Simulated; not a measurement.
Species: Cm93+. Configuration: [He] 2s1. Method: scalar-relativistic Kohn-Sham, PBE, spin-unpolarised, spherical densities, point nucleus; without spin polarisation the odd electron is poorly described; computed with a radial shooting solver on a logarithmic mesh with Libxc functionals.

Unscreened Slater integrals over Kohn-Sham orbitals (eV).

| integral | value |
|---|---|
| F0(2s,2s) | 477.36 |
| F0(2s,1s) | 685.29 |
| G0(2s,1s) | 77.187 |
| F0(1s,1s) | 2061.4 |

The run behind this took 0.03 s (wall time) on one thread (processor not recorded).
